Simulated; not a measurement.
Ideal-gas functions of `ClB[SeH]` at 400 K and 1 bar, from a frequency run at PBE0-D4/def2-TZVP.

Molar mass 127.24 g/mol, point group Cs (symmetry number 1), electronic degeneracy 1, moments of inertia 13.759, 252.1, 265.858 u Å². Harmonic wavenumbers (cm⁻¹, unscaled): 202, 391, 614, 754, 759, 874, 1068, 2447, 2685.

Use S(trans) = R[1.5 ln M + 2.5 ln T − 1.1517]; rotational temperatures θ = 24.2544 K / I; S(rot) = R[ln(√π/σ · √(T³/θAθBθC)) + 1.5]; for each mode x = 1.438777 ν̃/T, S = R[x/(eˣ − 1) − ln(1 − e⁻ˣ)] and H = RT x/(eˣ − 1); 1 cm⁻¹ = 0.0119627 kJ/mol; R = 8.31446 J/(mol·K).

**Question.** By hand: the entropy, in J/(mol·K).

**Answer.** Translation 175.4. Rotation: θ = 1.7628, 0.0962, 0.0912 K, giving 109.3. Vibration, mode by mode: 11.15, 6.13, 3.23, 2.17, 2.14, 1.54, 0.88, 0.01, 0.01, in all 27.3. Electronic 0.0. Sum 312.0 J/(mol·K).

**Question.** By hand: H − E and G − E in kJ/mol, counted from the electronic energy.

**Answer.** Zero-point energy ½ × 9794 × 0.0119627 = 58.6; thermal vibration 6.7; translation, rotation and pV give 4 RT = 13.3. H − E = 78.6 kJ/mol, and G − E = 78.6 − 400 × 312.0/1000 = -46.2 kJ/mol.

Vibration gives 9 % of the entropy. The sum counts one conformer and one mirror image; others add a mixing term.

Wall-clock times of runs on this molecule (5 atoms): PBE0-D4/def2-TZVP relaxation, 28 s; PBE0-D4/def2-TZVP vibrational analysis, 90 s. They ran on 2 threads (processor not recorded). The program was a development build.
